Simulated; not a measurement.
Species: Ta3+. Configuration: [Xe] 4f14 5d1.75 5f0.25 (fractional occupations, a model configuration). All-electron calculation, scalar-relativistic Kohn-Sham, XLYP, spin-polarised, spherical densities, point nucleus; open shells are filled with parallel spins first (spin-orbit coupling, left out, can overturn this in heavy ions). Program: a radial shooting solver on a logarithmic mesh with Libxc functionals.

Local quantities along the radius. ELF = 1/(1 + alpha^2) is the electron localisation function; alpha = (tau - tau_W)/tau_unif compares the Pauli kinetic energy density with that of the uniform gas (summed over spins); -r V(r) is the screened charge that the Kohn-Sham potential of spin up presents (atomic units); r v_xc is r times the local exchange-correlation potential of spin up (hartree bohr); s = |grad rho|/(2 (3 pi^2)^(1/3) rho^(4/3)) is the reduced gradient. tau is taken from the large components.

r (bohr)	ELF	alpha	-r V(r)	r v_xc	s
0.0008054	0.999	0.02262	72.70	-0.1251	0.9966
0.0011	0.999	0.02367	72.56	-0.1410	0.8423
0.001515	0.999	0.02566	72.37	-0.1642	0.7291
0.00207	0.999	0.02897	72.11	-0.1945	0.6535
0.002851	0.999	0.03471	71.76	-0.2345	0.6050
0.003895	0.998	0.04444	71.29	-0.2822	0.5822
0.005321	0.996	0.06226	70.65	-0.3373	0.5821
0.007327	0.990	0.09914	69.78	-0.3980	0.6060
0.01001	0.969	0.1800	68.67	-0.4547	0.6523
0.01379	0.870	0.3869	67.19	-0.5015	0.7107
0.01883	0.575	0.8601	65.33	-0.5316	0.7138
0.02594	0.335	1.409	62.90	-0.5614	0.5290
0.03543	0.453	1.099	59.99	-0.6604	0.3044
0.04879	0.709	0.6408	56.36	-0.8190	0.3140
0.06666	0.694	0.6640	52.09	-0.9008	0.4454
0.0918	0.387	1.259	46.97	-0.9018	0.4411
0.1254	0.461	1.080	41.41	-1.026	0.2178
0.1727	0.724	0.6170	35.26	-1.217	0.3319
0.2359	0.461	1.080	28.99	-1.143	0.5356
0.3223	0.330	1.425	22.74	-1.137	0.2023
0.4439	0.704	0.6490	16.76	-1.425	0.2672
0.6064	0.580	0.8509	11.84	-1.347	0.5170
0.8351	0.343	1.385	8.283	-1.166	0.5522
1.141	0.541	0.9218	6.078	-1.154	0.5539
1.571	0.551	0.9020	4.723	-1.026	0.9272
2.147	0.215	1.909	4.028	-0.7918	1.628
2.956	0.030	5.728	3.676	-0.5896	2.584
4.038	0.004	15.14	3.464	-0.4317	2.630
5.561	0.002	20.63	3.347	-0.3392	3.363
7.598	0.001	43.75	3.338	-0.3367	7.954
10.46	0.000	249.8	3.146	-0.1456	31.23

On this mesh the ELF has minima near r = 0.026, 0.11, 0.28, 0.84 bohr, which separate the shells, and maxima near 0.057 (0.74), 0.17 (0.72), 0.44 (0.70), 1.3 (0.60).

Self-consistent cycle (total energy in hartree, residual of the potential): 1: -15573.88891, 2e+01; 2: -15599.08060, 8e+00; 3: -15604.20542, 1e+00; 4: -15603.97554, 2e+00; 5: -15604.51053, 3e-01; 6: -15604.52531, 1e-01; 7: -15604.52637, 7e-02; 8: -15604.52708, 9e-03; 9: -15604.52710, 7e-04; 10: -15604.52710, 1e-04; 11: -15604.52710, 4e-05; 12: -15604.52710, 4e-06; 13: -15604.52710, 5e-08; 14: -15604.52710, 3e-08; 15: -15604.52710, 2e-09.

The run behind this took 0.47 s of wall time on one thread of Arm Neoverse N1. The host was shared with other jobs, which can slow a run.
